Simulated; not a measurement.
Reactions of CH6AlFSi, SMILES `[F][AlH][CH2][SiH3]`.

Gas-phase electronic energies from the program, PBE0-D4/def2-TZVP geometries. CCSD(T)/CBS is the MP2 limit (def2-TZVPP, def2-QZVPP) plus CCSD(T) − MP2 in def2-TZVPP, frozen cores. This one scheme is used for every species. For Br outer-core shells are correlated without core-valence functions, which leaves a few kJ/mol of doubt a bond. Scalar relativity is left out up to krypton. Each species was taken in one conformer, which may not be the lowest. Close contacts that the SMILES don't draw, and that count in the energies: S···Al 2.56 Å in `[F][AlH][CH2][SiH2]S`.

Order these by ΔE at CCSD(T)/CBS, lowest first. (An estimate is asked.)
A. `[F][AlH][CH2][SiH3]` + `[CH3][Al]1[NH][SiH]1C` → `[CH3][Al]([F])[CH2][SiH3]` + `C[SiH]1[NH][AlH]1`
B. `[F][AlH][CH2][SiH3]` + NH₃ → `[NH2][AlH][CH2][SiH3]` + H–F
C. `[F][AlH][CH2][SiH3]` + H₂ → `[AlH2][CH2][SiH3]` + H–F
D. `[F][AlH][CH2][SiH3]` + HBr → `[F][AlH][Br]` + `C[SiH3]`
E. `[F][AlH][CH2][SiH3]` → `F[CH2][AlH][SiH3]`
F. `[F][AlH][CH2][SiH3]` + `C#CC=C` → `C=[CH][AlH][F]` + `C#CC[SiH3]`
G. `[F][AlH][CH2][SiH3]` + `C1N[SiH2]1` → `[AlH2][CH2][SiH3]` + `F[SiH]1CN1`
H. `[F][AlH][CH2][SiH3]` + `OC[SiH](S)Cl` → `[F][AlH][CH2][SiH2]S` + `OC[SiH2]Cl`

D (-150.8 kJ/mol), H (-29.9 kJ/mol), A (-1.3 kJ/mol), F (+21.7 kJ/mol), G (+58.9 kJ/mol), B (+92.1 kJ/mol), C (+174.9 kJ/mol), E (+321.0 kJ/mol).

Largest T1 diagnostic: 0.013, for `C[SiH]1[NH][AlH]1`.

Wall times of runs on species here (2 to 13 atoms): PBE0-D4/def2-TZVPP single point (21 runs), 0.05 to 6.5 s each; MP2/def2-QZVPP single point (16 runs), 2.8 to 47 s each; PBE0-D4/def2-TZVP relaxation (21 runs), 0.15 s to 5.7 min each; PBE0-D4/def2-TZVP vibrational analysis (17 runs), 0.15 s to 2.8 min each. They ran on 2 to 4 threads of various AMD EPYC, Arm Neoverse and Intel Xeon processors (where recorded). Some hosts were shared, and the program was a development build.
